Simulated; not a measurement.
Geometry (Å), basis aug-cc-pVDZ:
```xyz
11

C     -1.97981     0.31345     0.08106
C     -0.59521     0.33551     0.22446
C      0.41656    -0.47129    -0.27201
C      1.87147    -0.19568    -0.05193
H     -2.60394     1.02062     0.61400
H     -2.48447    -0.44773    -0.50777
H     -0.22722     1.15471     0.85683
H      0.16333    -1.30682    -0.92436
H      1.99224     0.62844     0.66328
H      2.44083     0.10710    -0.95719
H      2.44123    -1.04828     0.36574
```

Output of a run of the program:

```
WARN dft: RAYON_NUM_THREADS=4 ignored (pool sized by the plan → 4); use --threads N
Functional definition: HF
integrals: 0.48 GiB planned
1541 factors; integrals over basis functions are off by at most 6.3e-4 eV
mean field: 0.66 GiB planned
mean field evaluation 1: about -4227.7484 eV, gradient 2.9e1 eV
mean field evaluation 2: about -4227.7487 eV, gradient 2.9e1 eV
mean field evaluation 4: about -4230.5492 eV, gradient 3.7e0 eV
mean field evaluation 8: about -4230.6063 eV, gradient 3.6e-2 eV
mean field evaluation 16: about -4230.5489 eV, gradient 3.7e0 eV
mean field evaluation 32: about -4226.9474 eV, gradient 4.1e0 eV
mean field -4230.60632768 eV, -155.4719149344 hartree, gradient 2.0e-6 eV, S^2 0.000000; 0 other end points of the search recorded, 0 dependent functions left out
4 core orbitals not correlated
reference -4230.60632768 eV, -155.4719149344 hartree; 12, 12 occupied and 139, 139 virtual orbitals, 1541 factors
densities: 2.81 GiB planned
second order -16.41871019 eV of doubles, -0.00000000 eV of singles
coupled cluster: 1.44 GiB planned
cycle   1  -17.04289337 eV  change   -6.2e-1 eV  update   9.6e-2
cycle   2  -17.48383733 eV  change   -4.4e-1 eV  update   2.9e-2
cycle   3  -17.58716894 eV  change   -1.0e-1 eV  update   1.5e-2
cycle   4  -17.58840420 eV  change   -1.2e-3 eV  update   4.9e-3
cycle   5  -17.58549501 eV  change    2.9e-3 eV  update   3.0e-3
cycle   6  -17.58542337 eV  change    7.2e-5 eV  update   1.2e-3
cycle   7  -17.58534850 eV  change    7.5e-5 eV  update   5.7e-4
cycle   8  -17.58516966 eV  change    1.8e-4 eV  update   3.8e-4
cycle   9  -17.58515975 eV  change    9.9e-6 eV  update   2.3e-4
cycle  10  -17.58528438 eV  change   -1.2e-4 eV  update   1.4e-4
cycle  11  -17.58521345 eV  change    7.1e-5 eV  update   8.0e-5
cycle  12  -17.58521196 eV  change    1.5e-6 eV  update   3.9e-5
cycle  13  -17.58521342 eV  change   -1.5e-6 eV  update   2.4e-5
cycle  14  -17.58520755 eV  change    5.9e-6 eV  update   1.7e-5
cycle  15  -17.58521420 eV  change   -6.7e-6 eV  update   1.2e-5
cycle  16  -17.58521792 eV  change   -3.7e-6 eV  update   6.9e-6
cycle  17  -17.58521815 eV  change   -2.4e-7 eV  update   3.7e-6
cycle  18  -17.58521684 eV  change    1.3e-6 eV  update   2.0e-6
cycle  19  -17.58521627 eV  change    5.7e-7 eV  update   1.3e-6
perturbative correction -0.71556276 eV, -0.0262964465 hartree
the calculation of the forces begins
Total energy: -4248.90710672 eV, -156.1444561592 hartree
Atom 0 at    -1.979814     0.313454     0.081061 Å, force    -0.764105    -0.055847    -0.141421 eV/Å
Atom 1 at    -0.595208     0.335508     0.224459 Å, force     0.497694     0.343146     0.294374 eV/Å
Atom 2 at     0.416557    -0.471293    -0.272010 Å, force     0.200161    -0.399506    -0.232893 eV/Å
Atom 3 at     1.871465    -0.195676    -0.051932 Å, force     0.290264    -0.002176    -0.023472 eV/Å
Atom 4 at    -2.603939     1.020624     0.614002 Å, force    -0.296420     0.356569     0.260463 eV/Å
Atom 5 at    -2.484475    -0.447729    -0.507774 Å, force    -0.245033    -0.370752    -0.287972 eV/Å
Atom 6 at    -0.227222     1.154715     0.856832 Å, force     0.151644     0.362062     0.279167 eV/Å
Atom 7 at     0.163327    -1.306825    -0.924355 Å, force    -0.132221    -0.399779    -0.314302 eV/Å
Atom 8 at     1.992243     0.628435     0.663281 Å, force     0.045691     0.359191     0.318849 eV/Å
Atom 9 at     2.440828     0.107103    -0.957193 Å, force     0.112454     0.099945    -0.305955 eV/Å
Atom 10 at     2.441231    -1.048281     0.365741 Å, force     0.139872    -0.292854     0.153162 eV/Å
Dipole moment:     0.737468    -0.038621     0.030030 e Å
```

### Question
Write an input that produces this run.

### Answer
This is not unique; one that fits is 
Input:
```yaml
crystal:
  periodic: [false, false, false]
  atoms:
    - {symbol: C, position_ang: [-1.97981384, 0.31345445, 0.08106135]}
    - {symbol: C, position_ang: [-0.59520771, 0.33550821, 0.22445860]}
    - {symbol: C, position_ang: [0.41655720, -0.47129340, -0.27200996]}
    - {symbol: C, position_ang: [1.87146543, -0.19567638, -0.05193242]}
    - {symbol: H, position_ang: [-2.60393903, 1.02062362, 0.61400246]}
    - {symbol: H, position_ang: [-2.48447479, -0.44772868, -0.50777386]}
    - {symbol: H, position_ang: [-0.22722236, 1.15471460, 0.85683163]}
    - {symbol: H, position_ang: [0.16332696, -1.30682459, -0.92435528]}
    - {symbol: H, position_ang: [1.99224342, 0.62843535, 0.66328125]}
    - {symbol: H, position_ang: [2.44082811, 0.10710347, -0.95719285]}
    - {symbol: H, position_ang: [2.44123108, -1.04828114, 0.36574115]}
basis:
  gaussian:
    orbitals: aug-cc-pVDZ
total_charge: -1
magnetization: {spin_polarized: false}
correlation: {method: ccsd_t, electrons: outside_noble_gas}
output: {forces: true}
```
